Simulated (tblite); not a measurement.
Species: C5H10GeSSi.
Atom-mapped SMILES: `[CH:1]#[C:2][GeH2:3][C@H:4]1[CH2:5][SiH2:6][CH2:7][S:8]1` (hydrogens: H9 on C1; H10, H11 on Ge3; H12 on C4; H13, H14 on C5; H15, H16 on Si6; H17, H18 on C7)

Computed with GFN2-xTB (tblite), gas phase: L-BFGS steps from a force-field or distance-geometry start until the largest atomic force falls under 0.01 eV/Å.

Step 52: E = -614.9494 eV
```
atom  x, y, z in Å  |  force x, y, z in eV/Å
C1      3.5185   -0.8559   -0.2445   -0.013   0.024   0.031
C2      2.7336   -0.0942    0.2549   -0.035  -0.039   0.062
Ge3     1.3607    0.9574    1.0395    0.008   0.140   0.016
C4     -0.1107    1.1883   -0.2825   -0.055  -0.043   0.026
C5     -0.3594   -0.0644   -1.1052   -0.027  -0.041   0.001
Si6    -1.3395   -1.2926   -0.0302    0.055   0.099  -0.059
C7     -2.4239    0.0165    0.8312    0.043   0.135  -0.009
S8     -1.6650    1.6662    0.5868    0.049  -0.036  -0.066
H9      4.2305   -1.5063   -0.6588    0.107  -0.056  -0.088
H10     1.9596    2.2590    1.4963   -0.044   0.001  -0.055
H11     0.8977    0.2305    2.2585   -0.054  -0.084   0.111
H12     0.1158    2.0545   -0.9144   -0.038  -0.098   0.005
H13     0.5927   -0.4770   -1.4477   -0.033   0.054  -0.031
H14    -0.9527    0.1931   -1.9835    0.012   0.012  -0.121
H15    -0.4515   -1.9933    0.8964    0.018  -0.019   0.095
H16    -2.1577   -2.2262   -0.7998   -0.009   0.023  -0.054
H17    -2.5364   -0.1215    1.8997    0.012  -0.082   0.152
H18    -3.4210    0.0720    0.3976    0.004   0.010  -0.016
```

Step 53: E = -614.9533 eV
```
atom  x, y, z in Å  |  force x, y, z in eV/Å
C1      3.5201   -0.8538   -0.2423   -0.008   0.011   0.024
C2      2.7339   -0.0944    0.2593   -0.032  -0.048   0.052
Ge3     1.3555    0.9545    1.0395   -0.019   0.111   0.090
C4     -0.1137    1.1891   -0.2891    0.001  -0.064   0.039
C5     -0.3617   -0.0646   -1.1109   -0.024  -0.017  -0.007
Si6    -1.3366   -1.2904   -0.0297    0.041   0.064  -0.036
C7     -2.4194    0.0198    0.8355    0.073   0.108   0.057
S8     -1.6656    1.6708    0.5760    0.005  -0.052  -0.046
H9      4.2317   -1.5049   -0.6587    0.084  -0.028  -0.070
H10     1.9548    2.2552    1.5074   -0.063  -0.030  -0.066
H11     0.8831    0.2179    2.2585   -0.017  -0.025   0.023
H12     0.1192    2.0529   -0.9210   -0.042  -0.082  -0.001
H13     0.5906   -0.4743   -1.4545   -0.015   0.038  -0.026
H14    -0.9538    0.1915   -1.9908    0.002   0.010  -0.100
H15    -0.4445   -1.9913    0.8971   -0.011   0.003   0.059
H16    -2.1604   -2.2239   -0.7964    0.009   0.037  -0.037
H17    -2.5234   -0.1165    1.9084    0.015  -0.055   0.042
H18    -3.4185    0.0687    0.4058    0.000   0.020   0.004
```

Step 54: E = -614.9575 eV
```
atom  x, y, z in Å  |  force x, y, z in eV/Å
C1      3.5242   -0.8496   -0.2389   -0.024   0.003   0.026
C2      2.7314   -0.0966    0.2636   -0.009  -0.075   0.031
Ge3     1.3438    0.9466    1.0423   -0.039   0.022   0.128
C4     -0.1186    1.1889   -0.2972    0.073  -0.051   0.034
C5     -0.3661   -0.0643   -1.1196   -0.001   0.013  -0.034
Si6    -1.3310   -1.2863   -0.0287    0.006   0.024   0.000
C7     -2.4107    0.0265    0.8425    0.040   0.050   0.076
S8     -1.6735    1.6794    0.5495   -0.024  -0.064  -0.020
H9      4.2362   -1.5026   -0.6576    0.033   0.034  -0.032
H10     1.9385    2.2447    1.5213   -0.059  -0.019  -0.057
H11     0.8657    0.1946    2.2599    0.018   0.039  -0.065
H12     0.1313    2.0485   -0.9291   -0.063  -0.078   0.012
H13     0.5866   -0.4681   -1.4666    0.012   0.009  -0.019
H14    -0.9565    0.1923   -2.0015   -0.017   0.000  -0.065
H15    -0.4358   -1.9842    0.9031   -0.049   0.028   0.002
H16    -2.1610   -2.2182   -0.7941    0.031   0.048  -0.011
H17    -2.4956   -0.1045    1.9212    0.009  -0.020  -0.067
H18    -3.4176    0.0591    0.4240    0.064   0.036   0.060
```

Problem. Estimate the geometry and energy of step 55. (The exact step hangs on the optimiser's Hessian estimate; all steps are aligned on step 54, rigid shifts and turns removed.)

Solution. E = -614.9599 eV, largest force 0.120 eV/Å
```
atom  x, y, z in Å  |  force x, y, z in eV/Å
C1      3.5263   -0.8468   -0.2372   -0.025  -0.013   0.021
C2      2.7281   -0.0994    0.2659   -0.008  -0.074   0.032
Ge3     1.3364    0.9416    1.0454   -0.032  -0.039   0.109
C4     -0.1208    1.1868   -0.3002    0.092  -0.048   0.034
C5     -0.3687   -0.0642   -1.1250    0.012   0.020  -0.037
Si6    -1.3286   -1.2841   -0.0284   -0.005   0.003   0.008
C7     -2.4054    0.0306    0.8463    0.052  -0.004   0.083
S8     -1.6780    1.6813    0.5354   -0.020  -0.017  -0.007
H9      4.2390   -1.5001   -0.6574    0.005   0.069  -0.012
H10     1.9280    2.2383    1.5251   -0.046   0.008  -0.042
H11     0.8579    0.1841    2.2617    0.024   0.057  -0.085
H12     0.1367    2.0443   -0.9310   -0.061  -0.052   0.004
H13     0.5848   -0.4646   -1.4726    0.023  -0.010  -0.022
H14    -0.9579    0.1941   -2.0078   -0.020  -0.009  -0.040
H15    -0.4333   -1.9802    0.9071   -0.063   0.038  -0.024
H16    -2.1592   -2.2153   -0.7946    0.032   0.049  -0.001
H17    -2.4794   -0.0971    1.9270    0.000  -0.012  -0.092
H18    -3.4146    0.0568    0.4343    0.043   0.033   0.070
```

The energy changes by -0.0024 eV. The first-order estimate −F·Δx gives -0.0031 eV and the mean of the old and new forces, exact on a quadratic surface, -0.0024 eV. The step makes an angle of 76° with the force vector and moves no atom by more than 0.019 Å.

What follows is the cost of the whole relaxation. The run took 1.2 s on one thread of an Intel Xeon Platinum 8488C, shared host.
